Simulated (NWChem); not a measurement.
```tsv
	SMILES	formula	geometry optimised at
A	[NH2][SnH3]	SnNH5	PBE0/def2-SVP
B	[OH][Ti]([OH])([OH])[F]	TiH3O3F	PBE0/def2-SVP
C	[OH][Ge]([OH])([OH])[F]	GeH3O3F	PBE0/def2-SVP
D	[NH2][SnH2][Br]	SnNH4Br	PBE0/def2-SVP
```

Rank by vertical ionisation energy (ΔSCF), lowest first, as NWChem gives it at CAM-B3LYP/def2-SVP; def2 core potentials past Kr. Flexible species stand in one conformer each, which need not be the lowest.

A (9.39 eV), D (9.72 eV), B (11.73 eV), C (12.23 eV)
